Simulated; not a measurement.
The gradient vanishes at this geometry of [C4H5Si]+.

```xyz
10

C     -0.3923    -1.1602    -0.0324
C      1.0032    -0.8967    -0.2304
Si     1.2122     0.9077    -0.1168
C     -0.5523     1.2343     0.1871
C     -1.2102    -0.0397     0.1871
H     -0.7962    -2.1744    -0.0513
H      1.7241    -1.6946    -0.4086
H      2.3916     1.7909    -0.2309
H     -1.0942     2.1664     0.3479
H     -2.2859    -0.1335     0.3484
```
Charge +1, spin multiplicity 3.

Question: Minimum or saddle, according to PBE/def2-TZVP, unrestricted as run?

Answer: Minimum. Vibrational wavenumbers (cm⁻¹): 232, 338, 379, 499, 628, 633, 685, 737, 796, 818, 852, 936 (the lowest ones). At this level the state lies 19.3 kcal/mol above the end found at multiplicity 1. At this point <S²> = 2.01.
